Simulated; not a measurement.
Reaction (redistribution): `BO[SiH2]C#C` + `[GeH3][SeH]` → `BO[SiH2][GeH3]` + `C#C[SeH]`

Computed with an electronic-structure code on PBE0-D4/def2-TZVP structures; ΔE is electronic, products minus reactants. CCSD(T)/CBS is the MP2 limit (def2-TZVPP, def2-QZVPP) plus CCSD(T) − MP2 in def2-TZVPP, frozen cores. DFT in def2-TZVPP. For Ge, Se outer-core shells are correlated without core-valence functions, which leaves a few kJ/mol of doubt a bond. Scalar relativity is left out up to krypton. One conformer a species, not always the lowest.

`BO[SiH2]C#C`:

Cartesian coordinates in Å:
```
B -2.201 0.215 0.141
O -1.001 0.686 -0.254
Si 0.490 0.627 0.458
C 1.550 -0.508 -0.488
C 2.271 -1.259 -1.097
H -2.307 -0.350 1.199
H -3.138 0.382 -0.586
H 1.063 1.989 0.412
H 0.369 0.140 1.853
H 2.905 -1.923 -1.638
```

`[GeH3][SeH]`:

Cartesian coordinates in Å:
```
Ge 0.191 -0.108 -0.559
Se -1.305 0.546 1.141
H 0.585 -1.582 -0.388
H -0.585 0.092 -1.866
H 1.446 0.776 -0.536
H -0.331 0.277 2.207
```

`BO[SiH2][GeH3]`:

Z-matrix (Å, degrees):
```
Si
O 1 1.664
Ge 1 2.384 2 112.6
H 1 1.485 2 107.1 3 121.7
H 1 1.485 2 107.1 3 -121.7
B 2 1.345 1 132.5 3 0.1
H 3 1.537 1 111.7 2 -61.2
H 3 1.537 1 111.6 2 60.9
H 3 1.540 1 108.0 2 179.8
H 6 1.198 2 118.2 1 180.0
H 6 1.205 2 120.1 1 -0.0
```

`C#C[SeH]`:

```xyz
5

C    -1.210    0.416   -0.257
C    -0.032    0.210   -0.126
Se    1.777    0.024   -0.001
H    -2.255    0.588   -0.369
H     1.720   -1.238    0.752
```

```json
{"species": "`BO[SiH2]C#C`", "ωB97X-V energy (Eh)": "-468.77271"}
{"species": "`[GeH3][SeH]`", "ωB97X-V energy (Eh)": "-4480.56410"}
{"species": "`BO[SiH2][GeH3]`", "ωB97X-V energy (Eh)": "-2470.62657"}
{"species": "`C#C[SeH]`", "ωB97X-V energy (Eh)": "-2478.66366"}
```

(1) Work out ΔE.

Largest T1 diagnostic among the species: 0.014.

Answers

(1) ΔE = (-2470.62657) + (-2478.66366) − (-468.77271) − (-4480.56410) = 0.04658 Eh = +122.3 kJ/mol. CCSD(T)/CBS gives +127.3 kJ/mol.

In def2-TZVPP, CCSD(T) changes the Hartree–Fock value by −26.6 kJ/mol (the triples alone add −2.8 kJ/mol) and MP2 changes it by −21.8 kJ/mol. From PBE to PBE0 (25 % exact exchange), in def2-TZVPP and without D4, ΔE moves by +8.3 kJ/mol.

Wall times of runs on species here (5 to 11 atoms): PBE0-D4/def2-TZVPP single point (4 runs), 1.5 to 3.5 s each; wB97X-V/def2-TZVPP single point (4 runs), 3.7 to 9.5 s each; MP2/def2-QZVPP single point (4 runs), 8 to 26 s each; PBE0-D4/def2-TZVP relaxation (4 runs), 9 to 39 s each; PBE0-D4/def2-TZVP vibrational analysis (3 runs), 39 s to 2.5 min each; CCSD(T)/def2-TZVPP single point (4 runs), 15 s to 4 min each. They ran on 2 to 4 threads of various AMD EPYC, Arm Neoverse and Intel Xeon processors. The hosts were shared, so the times are rough. The program was a development build.
